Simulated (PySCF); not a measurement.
Lr⁷⁷⁺: ionisation energy

Lr⁷⁷⁺ [Ar] 3d8 (3F) → Lr⁷⁸⁺ [Ar] 3d7 (4F), as a difference of total energies. Calculation: PySCF 2.14, in an even-tempered Gaussian basis (16 s from 27 bohr⁻², ratio 2.5; 13 p from 36 bohr⁻², ratio 2.5; 7 d from 36 bohr⁻², ratio 2.5; 4 f from 140 bohr⁻², ratio 2.7; 3 g from 200 bohr⁻², ratio 2.7); the spin-free X2C one-electron Hamiltonian (Gaussian nucleus). Correlated levels: outer shells: [Ne] frozen; virtual orbitals above 40 to 60 times the deepest correlated orbital energy dropped. The calculations carry no spin-orbit coupling.

```
                method  ionisation energy (eV)
                   UHF                 10446.7
                   LDA                 10444.5
                   PBE                 10445.1
                  PBE0                 10446.1
                r2SCAN                 10448.6
                 B97-3                 10446.5
                PBEsol                 10444.4
    MP2 (outer shells)                 10448.2
SCS-MP2 (outer shells)                 10448.2
```

Spin-orbit coupling is strong in these open shells (close to jj coupling). The scalar numbers leave it out and a first-order estimate fails, so it can dominate the gap to the real levels.

Breit and QED terms and the two-electron picture change are absent.

For comparison: 10310 ± 120 eV (theoretical estimate listed by NIST; NIST Atomic Spectra Database, ionization energies).
